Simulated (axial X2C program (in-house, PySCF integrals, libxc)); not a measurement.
## Worked dissociation energy of FlCl: PBE0, spin-free

Calculated with an in-house all-electron X2C program for linear molecules (integrals from PySCF). Spin-free means the one-electron spin-free X2C Hamiltonian; the speed of light was multiplied by 1.5, so these are model numbers, not those of the real molecule. Basis: Fl dyall-v2z [12s13p11d6f], Cl dyall-v2z [6s6p1d] (cores contracted in-house); Gaussian nuclei, density fitting, unrestricted open shells. Masses: Fl 289 u (mass number), Cl 34.969 u.

Molecular state: M_S = 1/2, Λ = 1 (beyond evenly filled blocks: π+α).

```
E(Fl) (2M_S = 2, M_L = 0) : -45018.644766 hartree
E(Cl) (2M_S = 1, M_L = 0) : -460.622149 hartree
E(FlCl) at Re             : -45479.399260 hartree
ωe                        : 288.7 cm⁻¹
ωexe                      : 0.787 cm⁻¹
```

(1) Work out De and D0.

One determinant describes the state; a PBE0 search over occupations chose it and may have missed a lower one. De is counted from the lowest determinant-based energies of the atoms at the same level, without counterpoise correction. The functionals have no current-density term, which raises determinants with orbital currents, atoms included. Spin–orbit coupling changes these values markedly for this molecule (Re by over 0.02 Å or De by over 0.25 eV), so the spin-free numbers are a model. Spin-free De lacks the spin–orbit lowering of the heavy p-block atom, a tenth of an eV or more for 4p and 5p, up to an eV for 6p and one to two eV for 7p atoms, less what an open-shell molecule gains itself.

Each atomic determinant is the lowest at this level and need not be a pure term. Totals compare only within one Hamiltonian and basis.

## Answers

(1) De = -45018.644766 + (-460.622149) − (-45479.399260) = 0.13235 hartree = 3.601 eV. The zero-point energy is ωe/2 − ωexe/4 = 144 cm⁻¹ = 0.018 eV, so D0 = 3.583 eV.

A run of the calculation behind this (2 atoms in its input) needed 5.8 s (wall time) on one thread of Intel Xeon at 2.3 GHz. The host was shared with other jobs.
